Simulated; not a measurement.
BrNO (`O=NBr`) at its PBE0-D4/def2-TZVP geometry, where that method's forces vanish. The species carries charge 0 and has multiplicity 1.

```xyz
3

O    -0.1710   -0.8273    0.8904
N     0.4597   -0.0044    0.4521
Br   -0.2887    0.8317   -1.3425
```

Problem. What forces (eV/Å) does PBE-D4/def2-TZVPP give on these atoms? (Best estimate.)

Solution. The program gave:
```
O1  -1.158 -1.635  0.963
N2   1.275  1.399 -0.548
Br3 -0.117  0.236 -0.416
```

Wall-clock time of a run on this molecule: PBE0-D4/def2-TZVP vibrational analysis, 7.5 s. It ran on 4 threads of Arm Neoverse V1. Shared host; development build.
